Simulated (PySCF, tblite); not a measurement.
Isomers of C6H13OPS, one GFN2-xTB conformer each. Single-point energies are computed at PBE0/pcSseg-1 (PySCF, gas phase, no added dispersion term), electronic only.

**Question.** Rank them by PBE0/pcSseg-1 energy, lowest first (kJ/mol).
A. `[CH3:1][CH2:2][P:3]1(=[O:4])[CH2:5][CH2:6][S:7][CH2:8][CH2:9]1` with C1–C2–P3–O4 53°, C2–P3–C5–C6 173°, P3–C5–C6–S7 -69°, C5–C6–S7–C8 67°, C6–S7–C8–C9 -67°
B. `[CH3:1][S:2][CH2:3][P:4]1[CH2:5][CH2:6][O:7][CH2:8][CH2:9]1` with C1–S2–C3–P4 -67°, S2–C3–P4–C5 -74°, C3–P4–C5–C6 -155°, P4–C5–C6–O7 65°, C5–C6–O7–C8 -65°, C6–O7–C8–C9 66°
C. `[CH3:1][O:2][C@@H:3]1[CH2:4][CH2:5][CH2:6][P@:7]1([CH3:8])=[S:9]` with C1–O2–C3–C4 -163°, O2–C3–C4–C5 -76°, C3–C4–C5–C6 -53°, C4–C5–C6–P7 37°, C5–C6–P7–C8 -115°

**Answer.** A (0.0), C (44.2), B (137.0).

As drawn, the lowest has a P=O bond, which the highest lacks. GFN2-xTB itself gives, in the same order: 0.0, 79.2, 198.2. Both levels put the same isomer lowest; measured from each level's own lowest isomer, the values differ by up to 61.2 kJ/mol (CSCP1CCOCC1: 198.2 against 137.0).

**Question.** Which frontier levels, dipoles and rotational constants go with these structures?

**Answer.** 
| SMILES | HOMO (eV, PBE0/pcSseg-1) | LUMO (eV) | dipole (D) | A, B, C (MHz) |
| --- | --- | --- | --- | --- |
| CCP1(=O)CCSCC1 | -6.56 | 0.99 | 3.06 | 2335, 791.3, 720.0 |
| CO[C@@H]1CCC[P@]1(C)=S | -6.17 | 0.66 | 4.56 | 1314, 1184, 847.4 |
| CSCP1CCOCC1 | -6.29 | 0.73 | 1.41 | 2803, 599.9, 556.7 |

**Question.** What happens when harmonic zero-point energies from GFN2-xTB frequencies are added?

**Answer.** 
```tsv
SMILES	ZPE (kJ/mol)	electronic (kJ/mol)	with ZPE (kJ/mol)
CCP1(=O)CCSCC1	474.5	0.0	0.0
CO[C@@H]1CCC[P@]1(C)=S	473.9	44.2	43.6
CSCP1CCOCC1	471.8	137.0	134.2
```

The zero-point energies span 2.7 kJ/mol. The order is unchanged.

Wall times with 22 atoms in the input: PBE0/pcSseg-1 NMR shielding in PySCF (3 runs), 49 s to 1.7 min each. They ran on one thread of Arm Neoverse N1 or Arm Neoverse V2. The times give a sense of scale. The hosts were shared with other jobs, which can slow a run.
